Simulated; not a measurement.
`C[SiH2][SnH2][CH3]` + `C=CC(F)(F)F` → `C=[CH][SnH2][CH3]` + `C[SiH2]C(F)(F)F`  (formal exchange of groups at the Sn–Si bond)

Gas-phase electronic energies from the program, PBE0-D4/def2-TZVP geometries. CCSD(T)/CBS is the MP2 limit (def2-TZVPP, def2-QZVPP) plus CCSD(T) − MP2 in def2-TZVPP, frozen cores. Functionals use def2-TZVPP. B3LYP here is the variant with VWN-RPA as its local correlation; programs differ in this. Elements past krypton have def2 core potentials. For Sn outer-core shells are correlated without core-valence functions, which leaves a few kJ/mol of doubt a bond. One conformer a species, not always the lowest.

(1) Is it downhill or uphill in electronic energy at CCSD(T)/CBS, and by how much? (An estimate is asked.)

(2) What do these levels give: PBE-D4, r2SCAN-D4, ωB97M-V, B2PLYP, B3LYP, HF/def2-TZVPP, MP2/def2-TZVPP, SCS-MP2/def2-TZVPP, CCSD/def2-TZVPP, CCSD(T)/def2-TZVPP, MP2/def2-QZVPP, MP2/CBS(def2)? (An estimate is asked.)

Largest T1 diagnostic among the species: 0.012.

## Answers

(1) The calculation gave: Uphill: ΔE = +48.5 kJ/mol.

(2) The program gave: PBE-D4 55.4, r2SCAN-D4 55.1, ωB97M-V 48.3, B2PLYP 48.6, B3LYP 50.5, HF/def2-TZVPP 55.1, MP2/def2-TZVPP 47.4, SCS-MP2/def2-TZVPP 45.2, CCSD/def2-TZVPP 50.6, CCSD(T)/def2-TZVPP 49.3, MP2/def2-QZVPP 46.7, MP2/CBS(def2) 46.7 kJ/mol.

From PBE to PBE0 (25 % exact exchange), in def2-TZVPP and without D4, ΔE moves by +4.9 kJ/mol. In def2-TZVPP, CCSD(T) changes the Hartree–Fock value by −5.8 kJ/mol (the triples alone add −1.3 kJ/mol) and MP2 changes it by −7.7 kJ/mol.

Wall-clock times of runs on species here (9 to 14 atoms): PBE-D4/def2-TZVPP single point (4 runs), 1.8 to 2.7 s each on 2 to 4 threads, plus one NVIDIA H100 GPU for one of the runs; CCSD(T)/def2-TZVPP single point (4 runs), 4.1 s to 5.7 min each on 2 to 4 threads, plus one NVIDIA H100 GPU for one of the runs. They ran on various AMD EPYC, Arm Neoverse and Intel Xeon processors. The hosts and some GPUs were shared with other jobs. The program was a development build.
